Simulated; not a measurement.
`C=[C](O)[GaH2]` + `[F][GaH2]` → `C=[C]([GaH2])[GaH][F]` + H₂O at 500 K and 1 bar (formal exchange of groups at a C–O bond).

Computed with an electronic-structure code on PBE0-D4/def2-TZVP structures; ΔE is electronic, products minus reactants. CBS: MP2 limit from def2 TZ/QZ plus the TZ coupled-cluster correction, frozen cores. This one scheme is used for every species. For Ga outer-core shells are correlated without core-valence functions, which leaves a few kJ/mol of doubt a bond. Scalar relativity is left out up to krypton. One conformer a species, not always the lowest.

```json
{"species": "`C=[C](O)[GaH2]`", "CCSD(T)/CBS energy (Eh)": "-2078.17681", "H − E (kJ/mol)": "197.8", "S (J/(mol·K))": "379.1"}
{"species": "`[F][GaH2]`", "CCSD(T)/CBS energy (Eh)": "-2024.95631", "H − E (kJ/mol)": "62.1", "S (J/(mol·K))": "281.4"}
{"species": "`C=[C]([GaH2])[GaH][F]`", "CCSD(T)/CBS energy (Eh)": "-4026.78419", "H − E (kJ/mol)": "194.7", "S (J/(mol·K))": "461.0"}
{"species": "H₂O", "CCSD(T)/CBS energy (Eh)": "-76.37941", "H − E (kJ/mol)": "73.2", "S (J/(mol·K))": "206.3"}
```

H − E and S are ideal-gas, rigid-rotor, harmonic terms from PBE0-D4/def2-TZVP, for one conformer and one mirror image of each species. 1 Eh = 2625.50 kJ/mol, R = 8.31446 J/(mol·K).

Question: By hand: ΔE, ΔH, ΔS and ΔG.

Answer: ΔE = (-4026.78419) + (-76.37941) − (-2078.17681) − (-2024.95631) = -0.03048 Eh = -80.0 kJ/mol. Δ(H − E) = 194.7 + 73.2 − 197.8 − 62.1 = 8.0, so ΔH = -72.0 kJ/mol. ΔS = 461.0 + 206.3 − 379.1 − 281.4 = 6.8 J/(mol·K). ΔG = -72.0 − 500 × (6.8)/1000 = -75.4 kJ/mol.

Question: By hand: the equilibrium constant, and the temperature at which ΔG would vanish if ΔH and ΔS stayed fixed.

Answer: log₁₀ K = −ΔG/(RT ln 10) = 7.9. ΔH and −TΔS have one sign here, so there is no such temperature.

The number of gas molecules stays the same, so ΔS is small and ΔH decides. A doubt of 5 kJ/mol in ΔE shifts log₁₀ K by 0.5 here. Other conformers and mirror images would add mixing entropy, several J/(mol·K) or more a flexible species. Modes under 60 cm⁻¹, often nearly free rotors, make the harmonic entropy too high. These are equilibria of isolated gas molecules and say nothing of rates. Largest T1 diagnostic: 0.014 (customary marks: 0.02 for closed shells, 0.045 for open ones).

ΔS is within the doubt of such terms, so its sign, and with it that verdict, could turn.

Wall-clock times of runs on species here (3 to 10 atoms): PBE0-D4/def2-TZVP relaxation (4 runs), 0.8 to 34 s each on 2 threads, plus one NVIDIA H100 GPU for one of the runs; PBE0-D4/def2-TZVP vibrational analysis (4 runs), 0.8 s to 2.3 min each on 2 threads, plus one NVIDIA H100 GPU for one of the runs. They ran on AMD EPYC 7B13 or AMD EPYC 7R13 (where recorded). Some hosts and some GPUs were shared with other jobs. The program was a development build.
